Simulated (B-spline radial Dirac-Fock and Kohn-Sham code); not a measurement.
**Atomic actinium: differential elastic cross section for positrons at 6.92 keV**

Level of theory: relativistic (Dirac) partial waves in the static field of the Dirac-Fock atom, without polarisation or absorption potentials; a B-spline atomic structure program.

```
θ (°)  dσ/dΩ (Å²/sr)
    0            252
  0.5            228
    1            175
    2           79.0
    4           18.5
    8           2.72
   12          0.805
   16          0.343
   24          0.104
   32         0.0433
   45         0.0157
   60        0.00680
   75        0.00361
   90        0.00219
  105        0.00148
  120        0.00109
  135       0.000871
  150       0.000744
  165       0.000679
  180       0.000658
```

The total elastic cross section is 1.58 Å², the first transport cross section 0.0407 Å² and the second, weighted with (3/2) sin²θ, 0.0843 Å². The mean deflection is ⟨1 − cos θ⟩ = 0.0258, and 0.48 % of the collisions scatter beyond 90°.

Values without a named source are computed, but for edge energies of neutral atoms, which are taken from tables.
